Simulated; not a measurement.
Values are calculated unless marked as measured or tabulated.
Ac75+, 14 electrons, occupied as [Ne] 3s2 3p2. Level of theory: scalar-relativistic Kohn-Sham, r2SCAN, spin-polarised, spherical densities, finite nucleus; open shells are filled with parallel spins first (spin-orbit coupling, left out, can overturn this in heavy ions); meta-GGA in the generalised Kohn-Sham scheme; Fermi nuclear charge, rms radius 5.6697 fm (a radial shooting solver on a logarithmic mesh with Libxc functionals).

Radial electron density D(r) = 4 pi r^2 rho(r):

| r (bohr) | D(r) (e/bohr) | spin D(r) |
|---|---|---|
| 0.001475 | 30.78 | 0.00251 |
| 0.00165 | 35.38 | 0.00372 |
| 0.001831 | 40.11 | 0.00532 |
| 0.002031 | 45.31 | 0.00757 |
| 0.002272 | 51.44 | 0.0110 |
| 0.002521 | 57.60 | 0.0155 |
| 0.002797 | 64.17 | 0.0218 |
| 0.003129 | 71.65 | 0.0313 |
| 0.003472 | 78.86 | 0.0436 |
| 0.003883 | 86.78 | 0.0621 |
| 0.004309 | 94.11 | 0.0859 |
| 0.004781 | 101.2 | 0.118 |
| 0.005348 | 108.4 | 0.166 |
| 0.005934 | 114.2 | 0.227 |
| 0.006584 | 119.2 | 0.309 |
| 0.007364 | 123.1 | 0.426 |
| 0.008171 | 125.2 | 0.571 |
| 0.009067 | 125.7 | 0.759 |
| 0.01014 | 124.5 | 1.02 |
| 0.01125 | 121.9 | 1.33 |
| 0.01259 | 117.8 | 1.75 |
| 0.01397 | 113.3 | 2.22 |
| 0.0155 | 109.0 | 2.77 |
| 0.01733 | 105.4 | 3.46 |
| 0.01923 | 103.9 | 4.16 |
| 0.02134 | 105.0 | 4.88 |
| 0.02387 | 109.4 | 5.62 |
| 0.02649 | 116.4 | 6.19 |
| 0.02963 | 126.3 | 6.56 |
| 0.03287 | 136.1 | 6.57 |
| 0.03648 | 144.6 | 6.18 |
| 0.0408 | 150.0 | 5.26 |
| 0.04527 | 149.4 | 4.01 |
| 0.05023 | 142.4 | 2.52 |
| 0.05618 | 128.1 | 1.01 |
| 0.06234 | 110.0 | 0.101 |
| 0.06917 | 90.04 | 0.0991 |
| 0.07737 | 70.09 | 1.47 |
| 0.08585 | 55.75 | 4.09 |
| 0.09603 | 46.25 | 7.99 |
| 0.1066 | 42.32 | 11.9 |
| 0.1182 | 41.04 | 15.2 |
| 0.1322 | 39.68 | 17.0 |
| 0.1467 | 36.38 | 16.7 |
| 0.1628 | 30.57 | 14.6 |
| 0.1821 | 22.46 | 11.0 |
| 0.2021 | 14.86 | 7.48 |
| 0.2242 | 8.608 | 4.44 |
| 0.2508 | 4.062 | 2.16 |
| 0.2783 | 1.716 | 0.938 |
| 0.3113 | 0.5588 | 0.317 |
| 0.3454 | 0.1619 | 0.0950 |
| 0.3832 | 0.03811 | 0.0232 |
| 0.4286 | 0.006209 | 0.00395 |
| 0.4756 | 0.0008856 | 0.000587 |

D(r) has 2 maxima, at r = 0.00892, 0.0425 bohr, and minima at 0.0194 bohr, inside which lie 1.93 electrons.

Run time: the run behind this needed 0.07 s (wall time) on one thread (processor not recorded).
